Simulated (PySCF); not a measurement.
Substituent effects on chemical shifts

Parent skeleton `[CH2:1]1[CH2:2][SiH2:3][NH:4][SiH2:5]1`; one hydrogen on atom 3 is replaced by X. Hydrogens on one atom are averaged.

[PySCF 2.14.0 with density-fitted response routines: GIAO PBE0/pcSseg-1 shieldings; geometry: PBE0-D3(BJ)/def2-SVP; no solvent; one computed conformer; no relativistic terms; averaged over atoms made equivalent by symmetry, fast rotation or ring inversion]

Shifts are taken against calculated references (same method and geometry level): ¹³C (σ = 184.41 ppm), ²⁹Si (σ = 351.99 ppm), ¹H (σ = 31.27 ppm) against TMS; ¹⁵N (σ = 265.67 ppm) against NH3.

Parent (X = H): C1 6.0, C2 6.0, Si3 -18.6, N4 8.2, Si5 -18.6, H(C1) 1.03, H(C2) 1.03, H(Si3) 4.87, H(Si5) 4.87 ppm. Effects are Δδ = δ(X) − δ(H), positive for deshielding.

Q: Order these by the shift of Si3, most shielded first.
A. X = COCH3
B. X = NHCOCH3
C. X = CF=CF2

A: A (-6.3 ppm), C (+2.6 ppm), B (+4.3 ppm).

Q: Order these by the shift of H(Si3), most shielded first.
A. X = NHCOCH3
B. X = COCH3
C. X = CF=CF2

A: B (-0.31 ppm), C (+0.23 ppm), A (+0.40 ppm).

Experimental scales use liquid or dissolved standards, which lie at an offset from isolated NH3 (liquid NH3: subtract about 20 ppm).

Cost: 4 timed runs behind this (PBE0/pcSseg-1 NMR shielding; inputs of 14 to 21 atoms) needed 16 s to 1.8 min of wall time each, on one thread of Arm Neoverse N1 or Arm Neoverse V1 (where recorded). Some hosts were shared with other jobs.
